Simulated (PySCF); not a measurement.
Match the calculated data to a structure.

All candidates are C4H10F2OSi.

- Dipole: 3.47 D [PBE0/pcSseg-1]
- 1H NMR: chemical shifts (computed TMS as zero) by class: 5.27 (1 H), 5.03 (1 H), 4.99 (1 H), 3.97 (1 H), 3.46 (3 H), 3.40 (1 H), 1.40 (1 H), 1.25 (1 H) ppm [GIAO PBE0/pcSseg-1]
- Rotational structure: rotational constants A, B, C: 2.193, 1.058, 0.958 GHz [GFN2-xTB]
- 13C NMR: chemical shifts (computed TMS as zero) by class: 83.1 (1 C), 71.4 (1 C), 60.6 (1 C), 20.6 (1 C) ppm [GIAO PBE0/pcSseg-1]
- NMR, other nuclei: isotropic shieldings of nuclei other than C and H, by class: 297 (1 O), 387 (1 F), 472 (1 F), 331 (1 Si) ppm [GIAO PBE0/pcSseg-1]

Electronic properties: PySCF, gas phase, density fitting. Levels stand in brackets. The structure is a single GFN2-xTB conformer in the gas phase; no vibrational or solvent corrections. NMR values are class means; diastereotopic atoms form classes of their own.

Task: Which candidate is it?
A. `COCC[Si@H](F)CF`
B. `FCO[C@@H](F)CC[SiH3]`
C. `CO[SiH2]C[C@H](F)CF`
D. `CO[SiH2][C@@H](C)C(F)F`

Result: A. It is `COCC[Si@H](F)CF`. Numbering: `[CH3:1][O:2][CH2:3][CH2:4][Si@H:5]([F:6])[CH2:7][F:8]`. Its formula, C4H10F2OSi, gives 0 degrees of unsaturation, so no ring and no π bond. 4 carbons fall into 4 classes; from least to most shielded: sp3 C–F carbon [C7] (83.1 ppm), sp3 carbon bound to oxygen [C3] (71.4 ppm), methoxy carbon [C1] (60.6 ppm), sp3 carbon bound to silicon [C4] (20.6 ppm). Hydrogen classes from least to most shielded: 1 H on a fluorine-bound silicon, Si5 (5.27 ppm), 1 H on an sp3 C–F carbon, C7 (5.03 ppm), 1 H on an sp3 C–F carbon, C7 (4.99 ppm), 1 H on an sp3 carbon bound to oxygen, C3 (3.97 ppm), 3 H on a methoxy carbon, C1 (3.46 ppm), 1 H on an sp3 carbon bound to oxygen, C3 (3.40 ppm), 1 H on an sp3 carbon bound to silicon, C4 (1.40 ppm), 1 H on an sp3 carbon bound to silicon, C4 (1.25 ppm). The other shieldings belong to: 297 ppm, ether oxygen [O2]; 387 ppm, silicon-bound fluorine [F6]; 472 ppm, alkyl fluorine [F8]; 331 ppm, fluorine-bound silicon [Si5]. The optimised geometry has point group C1 and is an asymmetric top.

The others, at the same levels:
- `CO[SiH2]C[C@H](F)CF` fails: its computed 13C shifts are 92.9 (1 C), 85.9 (1 C), 54.0 (1 C), 22.4 (1 C) ppm, 1H shifts are 5.29 (1 H), 5.19 (1 H), 5.08 (1 H), 4.96 (1 H), 4.95 (1 H), 3.75 (3 H), 1.71 (1 H), 0.93 (1 H) ppm and rotational constant A is 2.315 GHz (against 2.193 GHz).
- `FCO[C@@H](F)CC[SiH3]` fails: its computed 13C shifts are 111.7 (1 C), 102.3 (1 C), 35.9 (1 C), 3.9 (1 C) ppm, 1H shifts are 5.99 (1 H), 5.85 (1 H), 5.69 (1 H), 3.86 (3 H), 2.34 (1 H), 1.87 (1 H), 1.06 (1 H), 0.86 (1 H) ppm and rotational constant A is 2.058 GHz (against 2.193 GHz).
- `CO[SiH2][C@@H](C)C(F)F` fails: its computed 13C shifts are 125.6 (1 C), 54.5 (1 C), 31.5 (1 C), 11.7 (1 C) ppm, 1H shifts are 5.77 (1 H), 4.96 (1 H), 4.69 (1 H), 3.82 (3 H), 1.80 (1 H), 1.25 (3 H) ppm and rotational constant A is 3.519 GHz (against 2.193 GHz).

Each candidate is one conformer, not necessarily the lowest. Dipoles, sizes and rotational constants follow the conformer. The torsions of the flexible species, by atom-mapped SMILES:
- `[CH3:1][O:2][CH2:3][CH2:4][Si@H:5]([F:6])[CH2:7][F:8]`: C1–O2–C3–C4 -168°, O2–C3–C4–Si5 40°, C3–C4–Si5–F6 43°, C4–Si5–C7–F8 -112°
- `[CH3:1][O:2][SiH2:3][CH2:4][C@H:5]([F:6])[CH2:7][F:8]`: C1–O2–Si3–C4 -67°, O2–Si3–C4–C5 -33°, Si3–C4–C5–F6 65°, C4–C5–C7–F8 -63°
- `[F:1][CH2:2][O:3][C@@H:4]([F:5])[CH2:6][CH2:7][SiH3:8]`: F1–C2–O3–C4 71°, C2–O3–C4–F5 70°, O3–C4–C6–C7 65°, C4–C6–C7–Si8 62°
- `[CH3:1][O:2][SiH2:3][C@@H:4]([CH3:5])[CH:6]([F:7])[F:8]`: C1–O2–Si3–C4 -179°, O2–Si3–C4–C5 59°, Si3–C4–C6–F7 53°

Run times: 4 timed runs behind this (PBE0/pcSseg-1 NMR shielding; inputs of 18 atoms) took 41 to 70 s of wall time each, on one thread of Arm Neoverse N1 or Arm Neoverse V1. The hosts were shared with other jobs, which can slow a run.
